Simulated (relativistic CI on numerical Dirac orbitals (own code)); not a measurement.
Radial Dirac CI calculation of Ni+.

Command:

```sh
python run_levels.py task.json out
```

Input:

```
atom Ni  Z=28  charge=1  electrons=27
nucleus A=58  rms_radius_fm=3.7757
hamiltonian dirac-coulomb  breit=on  qed=on  c_scale=1
orbitals kli  potential=per-configuration
slater_scale 1
correlation none
mixing on
grid step=0.0125 r_max=74.5
scf mixing=0.4 start=green max_iterations=30 tolerance=2e-08 node_fill=0.05
configurations
  [Ar] 3d9
  [Ar] 3d8 4s
  [Ar] 3d8 4p
end
```

Output:

```
SCF 1: [Ar] 3d9
 iter      energy (Ha)   residual   last orbital (Ha)
    1     -1511.629070   1.60e+00     -2.40632
    2     -1518.884235   2.90e-01     -0.96756
    3     -1519.013924   9.91e-02     -0.77659
    4     -1519.034069   9.16e-02     -0.80546
    5     -1519.052150   9.63e-03     -0.75143
    6     -1519.051743   2.51e-03     -0.74375
    7     -1519.051825   1.37e-03     -0.74445
    8     -1519.051918   3.79e-05     -0.74540
    9     -1519.051914   3.71e-05     -0.74534
   10     -1519.051916   3.82e-07     -0.74537
   11     -1519.051916   1.15e-07     -0.74537
   12     -1519.051916   1.16e-09     -0.74537
SCF 2: [Ar] 3d8 4s
 iter      energy (Ha)   residual   last orbital (Ha)
    1     -1513.397165   1.47e+00     -0.99089
    2     -1518.821195   3.09e-01     -0.70782
    3     -1518.981546   9.45e-02     -0.62830
    4     -1519.010587   8.79e-02     -0.60618
    5     -1519.021131   1.73e-02     -0.59181
    6     -1519.020352   2.66e-03     -0.58731
    7     -1519.020518   8.04e-04     -0.58734
    8     -1519.020596   2.43e-04     -0.58751
    9     -1519.020581   2.56e-05     -0.58747
   10     -1519.020580   2.74e-07     -0.58746
   11     -1519.020580   1.96e-07     -0.58746
   12     -1519.020580   2.29e-09     -0.58746
SCF 3: [Ar] 3d8 4p
 iter      energy (Ha)   residual   last orbital (Ha)
    1     -1513.282253   1.46e+00     -0.66064
    2     -1518.634207   3.08e-01     -0.46814
    3     -1518.797824   9.61e-02     -0.42012
    4     -1518.826860   7.63e-02     -0.40570
    5     -1518.834916   1.36e-02     -0.39781
    6     -1518.833994   6.68e-03     -0.39460
    7     -1518.834486   6.10e-04     -0.39508
    8     -1518.834547   2.94e-04     -0.39514
    9     -1518.834531   1.85e-05     -0.39511
   10     -1518.834531   9.52e-06     -0.39511
   11     -1518.834531   4.04e-07     -0.39510
   12     -1518.834530   1.57e-08     -0.39510
orbital energies (Ha): 2s -36.3570  2p1/2 -31.7499  2p3/2 -31.1081  3s -4.4901  3p1/2 -3.0878  3p3/2 -3.0097  3d3/2 -0.7534  3d5/2 -0.7454
configuration averages (Ha): Dirac-Coulomb, Breit, QED
  3d9                          -1519.051916    0.600753    0.403406
  3d8 4s                       -1519.020580    0.601258    0.403672
  3d8 4p                       -1518.834530    0.601165    0.403465
levels: no., configuration, term, J, E (cm-1), weight
   1 3d8 4s                 4F   9/2              0.0  1.00
   2 3d8 4s                 4F   7/2            937.9  0.99
   3 3d8 4s                 4F   5/2           1693.3  0.99
   4 3d8 4s                 4F   3/2           2225.5  1.00
   5 3d8 4s                 2F   7/2           7289.7  0.99
   6 3d9                    2D   5/2           7479.1  0.99
   7 3d8 4s                 2F   5/2           8726.3  0.99
   8 3d9                    2D   3/2           8923.4  0.99
   9 3d8 4s                 2D   5/2          18643.7  0.64
  10 3d8 4s                 2D   3/2          19118.1  0.89
  11 3d8 4s                 4P   5/2          20582.9  0.65
  12 3d8 4s                 4P   3/2          20614.8  0.92
  13 3d8 4s                 4P   1/2          20800.1  1.00
  14 3d8 4s                 2P   3/2          27033.6  0.99
lowest total energy -1518.084998 Ha
end: converged
```

Against the reference input this run has: iteration limit 30. The reference run ends at -1518.084998 Ha with Breit and QED terms. The change (iteration limit 30) leaves the energy and the levels as they were.

With so few configurations and no correlation the model can put configurations in the wrong order; the tabulated ground configuration is [Ar] 3d9. Terms and fine structure of an open d or f shell near neutrality can be off by tens of per cent either way.
